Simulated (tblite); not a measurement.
Species: C6H9NOS.
Cartesian coordinates in Å at the GFN2-xTB level; atoms count from 1:
```xyz
18
C6H9NOS angstrom
C     -2.8799    0.4757    0.1441
N     -1.5556   -0.0539   -0.0184
C     -1.1730   -0.9520   -0.9650
C      0.1493   -1.2530   -0.7816
C      0.5838   -0.4955    0.3261
S      2.2170   -0.4826    1.0764
C      2.9865    0.5156   -0.2872
O      2.1116    0.4216    2.2248
C     -0.4947    0.2214    0.7773
H     -2.8283    1.4564    0.6155
H     -3.3620    0.5743   -0.8284
H     -3.4895   -0.1807    0.7718
H     -1.8660   -1.3100   -1.7010
H      0.7437   -1.9259   -1.3664
H      2.4716    1.4670   -0.3580
H      2.8987   -0.0447   -1.2105
H      4.0303    0.6742   -0.0363
H     -0.5522    0.8984    1.6052
```

Method: GFN2-xTB as coded in tblite; computed harmonic values from a numerical Hessian at the method's own geometry, unscaled. Errors from tens to a few hundred cm⁻¹ against measured bands are possible. One conformer, not necessarily the lowest. The optimisation stopped once no atom felt more than 0.01 eV/Å.

Lowest wavenumbers of the output (negative numbers stand for imaginary wavenumbers):
```
mode    cm-1
  1     -26.4
  2      39.9
  3     106.1
  4     118.5
  5     153.7
  6     196.9
  7     280.2
  8     309.3
  9     355.9
 10     375.8
 11     476.5
 12     563.4
 13     599.2
 14     655.5
 15     688.4
```

Is this structure a minimum?

Not by this Hessian. 1 mode is imaginary beyond 20i (26i cm⁻¹), so at this level the point lies at or near a first-order saddle. The curvature is small, so loose convergence or finite differences may be the whole cause.

Which atoms move in the imaginary mode?

26i: H12 (methyl hydrogen) 34 %, H11 (methyl hydrogen) 33 %, H10 (methyl hydrogen) 31 %. These are shares of the mass-weighted motion.

What is the remedy?

Step along that mode in both directions, optimise again with tighter thresholds and repeat the frequencies. The zero-point energy of this point (87.3 kcal/mol) counts the 47 real modes alone, and thermal corrections from it aren't those of a minimum.

Hardware: one thread, Intel Xeon Platinum 8259CL at 2.50 GHz (x86_64), shared host. Cost: 1.6 s. This covers the Hessian and the dipole derivatives.
